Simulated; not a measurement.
Cd33+, configuration [Ne] 3s2 3p3. Method: scalar-relativistic Kohn-Sham, r2SCAN, spin-polarised, spherical densities, finite nucleus; open shells are filled with parallel spins first (spin-orbit coupling, left out, can overturn this in heavy ions); meta-GGA in the generalised Kohn-Sham scheme; Fermi nuclear charge, rms radius 4.6087 fm; computed with a radial shooting solver on a logarithmic mesh with Libxc functionals.

Unscreened Slater integrals over Kohn-Sham orbitals (hartree). They are taken over the spin-up orbitals.

integral,value
"F0(3p,3p)",2.9031
"F2(3p,3p)",1.4635
"F0(3p,3s)",2.8541
"G1(3p,3s)",1.8495
"F0(3p,2p)",3.8392
"F2(3p,2p)",0.97300
"G0(3p,2p)",0.38768
"G2(3p,2p)",0.42662
"F0(3p,2s)",3.7246
"G1(3p,2s)",0.30752
"F0(3s,3s)",2.8150
"F0(3s,2p)",3.6872
"G1(3s,2p)",0.38009
"F0(3s,2s)",3.6081
"G0(3s,2s)",0.30394
"F0(2p,2p)",8.0560
"F2(2p,2p)",3.8294
"F0(2p,2s)",7.3858
"G1(2p,2s)",4.1933
"F0(2s,2s)",6.9626

Derived for the open shells (J is the average intra-shell exchange parameter used in DFT+U). 3p: J = F2/5 = 0.2927 hartree.

The calculation behind this took 0.11 s on one thread (processor not recorded).
